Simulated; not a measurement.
Species: Ga V. Configuration: [Ar] 3d9 (the NIST ground configuration). Calculated with a radial shooting solver on a logarithmic mesh with Libxc functionals: non-relativistic Kohn-Sham, PBE, spin-polarised, spherical densities, point nucleus; open shells are filled with parallel spins first.

Normalised radial functions P(r) = r R(r), r in bohr:

```
   r/bohr * 3s up, o 3p down, + 3d down (the largest magnitude, 1.38, reaches the edge; | marks zero, & curves that meet)
 0.001624                             &*
 0.002048                             & *
 0.002603                             & *
 0.003283                             & *
 0.004173                             &  *
 0.005263                             &   *
  0.00669                             &   *
 0.008437                             &    *
  0.01073                             +o    *
  0.01353                             +o     *
   0.0172                             +o      *
  0.02169                             + o     *
  0.02757                             +  o    *
  0.03477                             +    o *
   0.0442                             +     &
  0.05574                             |+ *    o
  0.07085                           * |+         o
  0.08936                      *      | +          o
   0.1136                 *           |   +         o
   0.1433               *             |     +      o
   0.1821                *            |        &
   0.2297                      *      | o          +
    0.292                     o       |   *            +
   0.3682            o                |              *    +
   0.4681     o                       |                     + *
   0.5903   o                         |                     +    *
   0.7504       o                     |                   +  *
   0.9464             o               |               &
    1.203                    o        |       *   +
    1.517                         o   |  *   +
    1.929                            o|*  +
    2.432                             & +
```

3s up: eigenvalue -201.62 eV, 2 radial nodes at r = 0.0646, 0.271 bohr, <r> = 0.657 bohr, 90 % of the charge inside 0.981 bohr. 3p down: eigenvalue -154.51 eV, 1 radial node at r = 0.242 bohr, <r> = 0.675 bohr, 90 % of the charge inside 1.04 bohr. 3d down: eigenvalue -75.519 eV, 0 radial nodes, <r> = 0.743 bohr, 90 % of the charge inside 1.25 bohr.

Timing: the calculation behind this took 0.11 s of wall time on one thread (processor not recorded).
